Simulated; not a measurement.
Two members of one family (Same ligands, another metal), computed with an electronic-structure code in the gas phase; def2 core potentials for Ag, Au, no spin–orbit coupling. The two geometries come from different levels. Binding counts from free atoms in the multiplicity of their measured ground term, without zero-point energy. Names give formal oxidation states. A dash marks a value that wasn't run or was left out as unsound. The structures are stationary points that may keep the symmetry of their start.

First: Au(CO)(SH) (singlet, charge 0, PBE-D4/def2-TZVP geometry).

| atom | x (Å) | y (Å) | z (Å) |
| --- | --- | --- | --- |
| Au1 | 0.014 | 0.052 | 0.253 |
| C2 | 0.349 | -1.830 | 0.199 |
| O3 | 0.548 | -2.957 | 0.147 |
| S4 | -0.380 | 2.285 | 0.370 |
| H5 | -0.531 | 2.450 | -0.969 |

```json
{"level": "PBE-D4/def2-SVP", "HOMO (eV)": "-5.68", "LUMO (eV)": "-3.15", "gap (eV)": "2.53", "vertical IE (eV)": "–", "vertical triplet (eV)": "–", "binding per atom (eV)": "4.06"}
{"level": "PBE-D4/def2-TZVP", "HOMO (eV)": "-5.83", "LUMO (eV)": "-3.24", "gap (eV)": "2.60", "vertical IE (eV)": "8.94", "vertical triplet (eV)": "3.64", "binding per atom (eV)": "4.07"}
{"level": "PBE0-D4/def2-SVP", "HOMO (eV)": "-6.66", "LUMO (eV)": "-2.32", "gap (eV)": "4.34", "vertical IE (eV)": "–", "vertical triplet (eV)": "–", "binding per atom (eV)": "3.84"}
{"level": "PBE0-D4/def2-TZVP", "HOMO (eV)": "-6.81", "LUMO (eV)": "-2.37", "gap (eV)": "4.44", "vertical IE (eV)": "8.86", "vertical triplet (eV)": "3.66", "binding per atom (eV)": "3.86"}
{"level": "LC-ωPBE/def2-TZVP", "HOMO (eV)": "-9.29", "LUMO (eV)": "-0.22", "gap (eV)": "9.06", "vertical IE (eV)": "–", "vertical triplet (eV)": "–", "binding per atom (eV)": "3.82"}
```

Metal–donor distances: 1 × C 1.91 Å, 1 × S 2.27 Å.

Second: Ag(CO)(SH) (singlet, charge 0, B3LYP-D4/def2-TZVP geometry).

```xyz
5

Ag    0.1875    0.1781   -0.0264
C     1.0440   -1.6680    0.0132
O     1.5041   -2.6931    0.0374
S    -0.7330    2.3029   -0.0785
H    -2.0027    1.8801    0.0543
```

What does the change do? Estimate second minus first.


```csv
level,Δ HOMO (eV),Δ LUMO (eV),Δ gap (eV),Δ vertical IE (eV),Δ vertical triplet (eV),Δ binding per atom (eV)
PBE-D4/def2-SVP,0.48,-0.16,-0.64,–,–,-0.17
PBE-D4/def2-TZVP,0.50,-0.15,-0.64,-0.45,-0.14,-0.20
PBE0-D4/def2-SVP,0.56,-0.12,-0.68,–,–,-0.16
PBE0-D4/def2-TZVP,0.56,-0.12,-0.67,-0.51,-0.14,-0.19
LC-ωPBE/def2-TZVP,0.54,-0.03,-0.57,–,–,-0.16
```

Metal–donor distances: 1 × C 2.04 Å, 1 × S 2.32 Å.

Wall-clock times with 5 atoms in the input: PBE-D4/def2-SVP single point (2 runs), 0.55 to 0.6 s each; PBE0-D4/def2-SVP single point (2 runs), 0.8 s each; LC-wPBE/def2-TZVP single point (2 runs), 1.4 to 2 s each; PBE-D4/def2-TZVP single point (6 runs), 0.75 to 3.8 s each; PBE0-D4/def2-TZVP single point (6 runs), 1.2 to 7 s each; PBE-D4/def2-TZVP relaxation, 9 s; B3LYP-D4/def2-TZVP relaxation, 12 s. They ran on 4 threads of Arm Neoverse V2. Launch command: `dft run in.yaml --threads 4 --pin off --events-out ev --progress --plain --max-ram 3916MiB`. Each time covers all that its run computed. The hosts were shared, and the program was a development build.
